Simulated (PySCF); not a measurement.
Q: What does the PBE0-D3(BJ)/def2-SVP structure of InChI=1S/C9H8ClN/c1-2-11-7-8-5-3-4-6-9(8)10/h2-7H,1H2/b11-7- look like in three dimensions?

A: 
```xyz
19
C9H8ClN angstrom
C      2.5802    0.2858   -1.2600
C      2.6559   -0.5826   -0.2423
N      2.1120   -1.8549   -0.2103
C      0.8771   -2.1471   -0.2600
C     -0.2951   -1.2433   -0.1916
C     -0.3000   -0.0944    0.6131
C     -1.4312    0.7026    0.7310
C     -2.5925    0.3667    0.0343
C     -2.6199   -0.7690   -0.7681
C     -1.4806   -1.5654   -0.8713
Cl    -1.5477   -2.9684   -1.8912
H      3.1520    1.2148   -1.2367
H      1.9796    0.0704   -2.1474
H      3.3090   -0.3664    0.6138
H      0.6278   -3.2157   -0.3431
H      0.6071    0.1657    1.1604
H     -1.4088    1.5885    1.3690
H     -3.4859    0.9898    0.1171
H     -3.5179   -1.0495   -1.3208
```

Any rigid rotation of these coordinates is as good. Atoms count from 1 in this order. The 6-membered ring C5–C6–C7–C8–C9–C10 has internal angles of 117.6° to 121.6° (sum 720°, against 720° for a flat polygon); it is planar, 0.00 Å rms from its mean plane, widest ring torsion 1°. The 8 C–C bonds span 1.340 Å (C1=C2, drawn double) to 1.482 Å (C4–C5, drawn single), a spread of 0.142 Å. N3 (imine nitrogen) is bent (angle 126.4°). The 2 C–N bonds span 1.270 Å (N3=C4, drawn double) to 1.384 Å (C2–N3, drawn single), a spread of 0.114 Å.

Bonds between heavy atoms (Å): C1=C2 1.340, C2–N3 1.384, N3=C4 1.270, C4–C5 1.482, C5–C6 1.403, C6–C7 1.389, C7–C8 1.395, C8–C9 1.391, C9–C10 1.394, C10–Cl11 1.736, C5–C10 1.404.

Method: PBE0-D3(BJ)/def2-SVP geometry optimisation, gas phase (PySCF 2.14.0).

Point group: C1 (no symmetry element, even within 0.4 Å). Not checked by PBE0-D3(BJ)/def2-SVP frequencies. One conformer, not necessarily the lowest (C1–C2–N3–C4 -64°, N3–C4–C5–C6 -35°).

Cost: about 6 min of CPU time on one thread; the machine was shared, so the figure is rough. These figures are those of the optimisation.
